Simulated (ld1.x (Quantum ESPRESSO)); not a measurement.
# LDA (PZ) TM dataset for B (Z = 5), scalar-relativistic all-electron reference.

```json
{"Element": "boron", "Generator": "ld1.x (Quantum ESPRESSO) 7.5", "Type": "norm-conserving Troullier–Martins (Kleinman–Bylander form)", "Functional": "LDA (PZ)", "Relativity": "scalar-relativistic", "Frozen core": "[He]", "Valence charge": "3", "Reference configuration": "2s2 2p0.5 (charge +0.5)", "Partial waves": "2p (bound): rc 3.60 bohr; 3d channel at -0.2 Ry: rc 3.35 bohr; 2s (bound): rc 1.60 bohr", "Local potential": "the s channel", "Core correction": "Bessel-smoothed model core inside 1.20 bohr"}
```

All-electron outer shells of the reference configuration (LDA (PZ), scalar-relativistic, ld1.x):

| shell | level (eV) | outermost node (bohr) | outermost maximum (bohr) |
| --- | --- | --- | --- |
| 2s | -14.06 | 0.46 | 1.48 |
| 2p | -8.20 | – | 1.48 |

Question: Estimate the cutoffs (Ry, on a coarse ladder) from which the occupation-weighted sum of valence levels, in a spherical-Bessel basis at the reference potential, stays within 10 and 1 mRy of its value at 400 Ry.

Answer: 18 Ry and 45 Ry.

Question: Does the potential have ghost states?

Answer: No extra level below or beside the all-electron valence levels (p, d, s, f tested).

Question: Which valence shell sets the plane-wave cutoff?

Answer: 2s: its level needs 40 Ry to come within 1 mRy, against 12 Ry for 2p.

Question: Tests: 2s2 2p1; 2s2 2p0; 2s1 2p0; 2s1 2p2; 2s2 2p1.3; 2s0 2p3; 2s1 2p1. Which has the largest error in its energy relative to the reference configuration, and how large is it?

Answer: 2s1 2p0, with +265 meV (all-electron minus pseudo) on +30.69 eV.

The calculation behind this took 0.97 s of wall time on one thread (processor not recorded).
